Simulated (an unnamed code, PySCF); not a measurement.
Molecule: BeH$_{2}$ (charge 0, triplet). 
Structure (B3LYP-D3(BJ)/def2-TZVP (unnamed code) minimum search):
```
Be
H 1 1.4435
H 2 1.0523 1 68.62
```
Charge 0, spin multiplicity 3.

Total electronic energies in hartree. Correlated levels leave the core frozen; radicals and triplets are spin-unrestricted; no spin-orbit term is included. Non-relativistic. FCI takes restricted orbitals. CBS(X,Y): correlation extrapolated as X^-3; Hartree-Fock from the larger set.

```tsv
level	program	energy (Eh)
revPBE-D3(BJ)/def2-TZVPD	unnamed code + dftd3	-15.79016
revPBE/def2-TZVPD	unnamed code	-15.78853
BP86-D4/def2-TZVPD	PySCF + dftd4	-15.78678
TPSS-D3(BJ)/def2-TZVPD	PySCF + dftd3	(withheld)
HSE06-D3(BJ)/def2-TZVPD	unnamed code + dftd3	-15.75504
MP2/STO-3G	unnamed code	-15.41546
MP2/def2-TZVPPD	unnamed code	-15.70502
MP2/CBS(def2-TZVPPD,def2-QZVPPD)	unnamed code	-15.7137
RI-MP2/def2-QZVPP	unnamed code	(withheld)
RI-MP2/CBS(def2-TZVPPD,def2-QZVPPD)	unnamed code	-15.7136
CCSD/def2-SVPD	unnamed code	-15.69143
CCSD(T)/6-31G	unnamed code	-15.67078
CCSD(T)/def2-QZVPPD	unnamed code	-15.72436
FCI/STO-3G	unnamed code	(withheld)
CCSD(T)/CBS(def2-TZVPPD,def2-QZVPPD)	unnamed code	-15.7265
```

Question: Complete the blanks.

Answer: 
- TPSS-D3(BJ)/def2-TZVPD, energy (Eh): -15.80145
- RI-MP2/def2-QZVPP, energy (Eh): -15.71103
- FCI/STO-3G, energy (Eh): -15.42743
